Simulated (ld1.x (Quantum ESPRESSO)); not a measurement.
Scattering properties, TM potential for Mg

- Element: magnesium (Mg)
- Generator: ld1.x (Quantum ESPRESSO) 7.5
- Type: norm-conserving Troullier–Martins (Kleinman–Bylander form)
- Functional: PBE
- Relativity: scalar-relativistic
- Frozen core: [He]
- Valence charge: 10
- Reference configuration: 2s2 2p6 3s1.75 3p0.25
- Partial waves: 2p (bound): rc 1.30 bohr; 3d channel at 0.05 Ry: rc 1.10 bohr; 2s (bound): rc 0.70 bohr
- Local potential: the s channel
- Core correction: none

Occupied shells without a wave of their own: 3p, 3s. They enter only through the test configuration that unscreens the potential.

The phase is arctan(r·u′/u) with u = r·R(r), unwrapped; energies in Ry, scanned from -8 to 5 Ry. A pole is an energy at which the radial function vanishes at the test radius. The pseudo phase is shifted by a multiple of π to meet the all-electron one at the reference energy, and phase errors are pseudo minus all-electron; the curves can meet again beyond the range given. Levels narrower than the energy grid can be missing from the lists of poles.

```
channel  radius (bohr)  reference energy (Ry)  poles, all-electron  poles, pseudo  unbroken range about the reference energy with phases within 0.05 rad  phase error 1 Ry above the reference energy (rad)
      s           1.40                  -5.91                -5.29          -5.29                                                              below 3.2                                             -0.000
      p           1.40                  -3.47                -2.81          -2.81                                                              below 1.9                                             +0.003
      d           1.40                   0.05                 none           none                                                        the whole range                                             +0.000
```

Phases in the s channel:

```csv
E (Ry),all-electron,pseudo
-8.00,1.170,1.170
-7.76,1.139,1.139
-7.52,1.097,1.096
-7.28,1.036,1.036
-7.04,0.941,0.941
-6.80,0.772,0.771
-6.56,0.420,0.418
-6.32,-0.292,-0.293
-6.08,-0.972,-0.973
-5.84,-1.300,-1.300
-5.60,-1.459,-1.459
-5.36,-1.551,-1.551
-5.12,-1.611,-1.611
-4.88,-1.653,-1.654
-4.64,-1.686,-1.686
-4.40,-1.712,-1.713
-4.16,-1.734,-1.735
-3.92,-1.754,-1.754
-3.68,-1.771,-1.771
-3.44,-1.787,-1.787
-3.20,-1.802,-1.802
-2.96,-1.816,-1.817
-2.72,-1.830,-1.831
-2.48,-1.844,-1.845
-2.24,-1.858,-1.859
-2.00,-1.872,-1.873
-1.76,-1.887,-1.888
-1.52,-1.902,-1.903
-1.28,-1.917,-1.919
-1.04,-1.934,-1.936
-0.80,-1.952,-1.954
-0.56,-1.971,-1.974
-0.32,-1.992,-1.995
-0.08,-2.014,-2.018
0.16,-2.038,-2.043
0.40,-2.065,-2.071
0.64,-2.095,-2.102
0.88,-2.128,-2.136
1.12,-2.166,-2.175
1.36,-2.209,-2.220
1.60,-2.258,-2.271
1.84,-2.314,-2.330
2.08,-2.379,-2.399
2.32,-2.454,-2.479
2.56,-2.542,-2.572
2.80,-2.644,-2.681
3.04,-2.762,-2.806
3.28,-2.894,-2.946
3.52,-3.040,-3.099
3.76,-3.195,-3.258
4.00,-3.352,-3.416
4.24,-3.503,-3.566
4.48,-3.643,-3.703
4.72,-3.768,-3.823
4.96,-3.878,-3.928
```

Time and hardware: the calculation behind this took 1.6 s of wall time on one thread (processor not recorded).
